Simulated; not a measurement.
Results of a calculation; reference values are marked as such.
Task: These are the eigenvalues of the occupied orbitals of an atom or ion with whole-number occupations (Ry). Level of theory: Dirac Kohn-Sham, BLYP, spin-unpolarised, spherical densities, finite nucleus; Fermi nuclear charge, rms radius of each element as measured or else 0.836 A^(1/3) + 0.57 fm (a radial shooting solver on a logarithmic mesh with Libxc functionals).

| orbital | eigenvalue |
|---|---|
| 1s1/2 | -6841.805 |
| 2s1/2 | -1236.641 |
| 2p1/2 | -1189.469 |
| 2p3/2 | -1008.928 |
| 3s1/2 | -302.8155 |
| 3p1/2 | -281.3318 |
| 3p3/2 | -240.7679 |
| 3d3/2 | -205.4352 |
| 3d5/2 | -196.8702 |
| 4s1/2 | -72.83331 |
| 4p1/2 | -63.42030 |
| 4p3/2 | -53.27048 |
| 4d3/2 | -37.92588 |
| 4d5/2 | -36.02186 |
| 4f5/2 | -16.08228 |
| 4f7/2 | -15.62980 |
| 5s1/2 | -14.89252 |
| 5p1/2 | -11.49259 |
| 5p3/2 | -9.35205 |
| 5d3/2 | -4.41540 |
| 5d5/2 | -4.11587 |
| 6s1/2 | -2.29929 |
| 6p1/2 | -1.43970 |
| 6p3/2 | -1.14849 |

Which element is it, and in what charge state? The configuration may be excited. Open shells, if any, are shared by 2j + 1.

Result: Z = 84, polonium, charge +1: Po+ in [Xe] 4f13 5d8 6s2 6p6. The list shows which subshells hold electrons but not how many an open one holds; the 1s level, -3420.9 hartree, gives Z - s = 82.7 by -(Z - s)^2/2, which with screening and relativity narrows Z to a few neighbours, and the depths of the outer levels then fix element, charge and occupations together.

Cost: the run behind this needed 0.17 s of wall time on one thread (processor not recorded).
